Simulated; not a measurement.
The numbers below are computed, except where a source is named.
Excited configurations of Fr LXXVIII: one electron is placed in a higher orbital outside [He] 2s2 2p5. The ground configuration is [Ne]. Code: a radial shooting solver on a logarithmic mesh with Libxc functionals. Model: Dirac Kohn-Sham, BLYP, spin-unpolarised, spherical densities, finite nucleus; open shells fill j = l - 1/2 first; Fermi nuclear charge, rms radius 5.6951 fm. Excitation = E - E(ground); binding = E(ion) - E, where the ion is the core of charge +78; n* = 78/sqrt(2 binding) in atomic units. These energies are relativistic, and a one-electron ion of charge +78 with no core already has n* below n in this formula (Dirac formula, point nucleus: 4f5/2 3.976, 5s1/2 4.847, 5p1/2 4.847, 7p1/2 6.840, 7d3/2 6.935, 7f5/2 6.963). The quantum defect is therefore taken as that value minus n*, so that it holds no relativistic shift of the bare ion.

[
 {"outer orbital": "4f5/2", "excitation (eV)": "17146.1", "binding (eV)": "5238.6", "n*": "3.975", "quantum defect": "0.001"},
 {"outer orbital": "5s1/2", "excitation (eV)": "18712.4", "binding (eV)": "3672.3", "n*": "4.748", "quantum defect": "0.100"},
 {"outer orbital": "5p1/2", "excitation (eV)": "18749.7", "binding (eV)": "3635.0", "n*": "4.772", "quantum defect": "0.075"},
 {"outer orbital": "7p1/2", "excitation (eV)": "20581", "binding (eV)": "1803.4", "n*": "6.775", "quantum defect": "0.065"},
 {"outer orbital": "7d3/2", "excitation (eV)": "20657", "binding (eV)": "1728.1", "n*": "6.921", "quantum defect": "0.014"},
 {"outer orbital": "7f5/2", "excitation (eV)": "20678", "binding (eV)": "1706.4", "n*": "6.965", "quantum defect": "-0.002"}
]

The Delta-SCF ionisation energy is 22385 eV (NIST Atomic Spectra Database: 22330 eV, theoretical). Self-interaction in the functional shifts the binding energies and quantum defects, so they are the method's values and not measured ones. Spin polarisation and multiplet splitting are left out, so open shells lie too high by an amount that depends on their filling.

Beside tabulated values, note that spin-unpolarised runs miss the spin-polarisation part of the exchange energy of open shells.

Cost: 8 timed runs behind this took 0.02 to 0.21 s of wall time each (median 0.07 s), on one thread (processor not recorded).
